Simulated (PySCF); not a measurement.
Compounds:

A. `N[Si@]1(CC)[SiH2][Si@@H](P)[SiH2]1`
B. `[C@H]1(O)[C@]2([Si@H](C#N)CC2)C1`
C. `InChI=1S/C6H9NOSi/c7-1-4-5-3-9-6(4)2-8-5/h4-6H,2-3,9H2/t4-,5+,6+/m1/s1`
D. `InChI=1S/C8H14Si/c1-2-6-5-9-8-3-7(6)4-8/h5,7-8H,2-4,9H2,1H3/t7-,8+`

Spectrum 1. ¹H NMR (300 MHz, computed): δ 5.47 (t, 1H), 4.54 (m, 2H), 2.66 (m, 2H), 2.42 (m, 1H), 2.19 (q, 2H), 1.81 (m, 1H), 1.69 (m, 2H), 1.05 (t, 3H). ¹³C{¹H} NMR (computed): δ 187.5 (C), 111.9 (CH), 42.0 (CH2), 39.8 (CH), 36.8 (CH2), 16.7 (CH3), 16.4 (CH).

Spectrum 2. ¹H NMR (300 MHz, computed): δ 4.33 (m, 1H), 4.27 (m, 2H), 3.94 (m, 2H), 1.22 (t, 3H), 1.07 (m, 2H), 0.97 (q, 2H), 0.27 (br s, 2H). ¹³C{¹H} NMR (computed): δ 14.6 (CH2), 11.6 (CH3).

Spectrum 3. ¹H NMR (300 MHz, computed): δ 4.71 (m, 1H), 4.57 (m, 1H), 4.18 (m, 1H), 4.01 (m, 1H), 3.99 (m, 1H), 2.77 (m, 1H), 1.77 (m, 1H), 1.46 (m, 1H), 1.23 (m, 1H). ¹³C{¹H} NMR (computed): δ 124.0 (C), 82.6 (CH), 73.8 (CH2), 37.5 (CH), 30.3 (CH), 17.9 (CH2).

Spectrum 4. ¹H NMR (300 MHz, computed): δ 5.06 (m, 1H), 3.38 (m, 1H), 2.38 (m, 1H), 2.04 (m, 1H), 1.98 (m, 1H), 1.77 (m, 1H), 1.23 (m, 1H), 0.05 (m, 1H), -0.39 (br s, 1H). ¹³C{¹H} NMR (computed): δ 124.8 (C), 60.4 (CH), 26.0 (CH2), 23.2 (CH2), 16.8 (C), 11.4 (CH2).

PySCF 2.14 calculation with coordinates at the GFN2-xTB level and shieldings: GIAO PBE0/pcSseg-1; gas phase, relativity neglected, single conformer, rapidly exchanging positions averaged.

δ = σ(ref) − σ, references computed at the same level: TMS for ¹H (σref 31.72) and ¹³C (σref 186.93). Splittings of carbon signals by F and P are missing where no couplings were computed. Where no couplings were computed, multiplicities follow the n + 1 count of equivalent neighbours, and m marks all less simple cases (inequivalent or close neighbours, rings, F or P nearby). Shifts are as computed. Against solution values, carbons near 30 ppm lie about +3 ppm off and those near 130 ppm about +5 ppm. Of 1309 compounds with measured shifts, 239 miss one by over three times the rms of a fit or turn the order of signals round; such compounds aren't used in these exercises. OH and NH positions are gas-phase values without hydrogen bonding to other molecules.

Which spectrum belongs to which compound?

## Answers

1–D, 2–A, 3–C, 4–B.

- Spectrum 1 (D): 7 ¹³C signals; δC 111.9 is an alkene CH; δC 42.0 is an allylic sp3 CH2.
- Spectrum 2 (A): 2 ¹³C signals; δC 11.6 is a methyl carbon; δH 0.27 is the hydrogen on a nitrogen bonded to Si.
- Spectrum 3 (C): 6 ¹³C signals; δC 124.0 is a nitrile carbon; δC 82.6 is an sp3 CH bonded to O.
- Spectrum 4 (B): 6 ¹³C signals; δC 124.8 is a nitrile carbon; δC 60.4 is a three-membered-ring carbon.

Time and hardware: 4 timed runs behind this (PBE0/pcSseg-1 NMR shielding; inputs of 18 to 23 atoms) needed 70 s to 2.4 min of wall time each, on one thread of Arm Neoverse N1 or Intel Xeon at 2.5 GHz. The hosts were shared, so the times are rough.
